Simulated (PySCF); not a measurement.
Vertical excitations of a molecule C4H5FO from TDA-PBE/def2-SVPD (PySCF), as energy in eV (oscillator strength): 3.87 (0.000), 5.91 (0.012), 6.02 (0.024), 6.53 (0.009), 6.61 (0.002), 6.73 (0.001), 7.12 (0.011), 7.22 (0.006), 7.40 (0.010), 7.63 (0.047). Lowest triplet (TDA): 3.30 eV. Geometry optimised at ωB97X-D3(BJ)/def2-SVP. Other conformers were not sampled.

Task: Which molecule gave these data?
A) C=C[C@H](F)C=O
B) C=CO/C=C/F
C) O=C1CC[C@@H]1F
D) C#C[C@H](F)CO

Result: C, O=C1CC[C@@H]1F
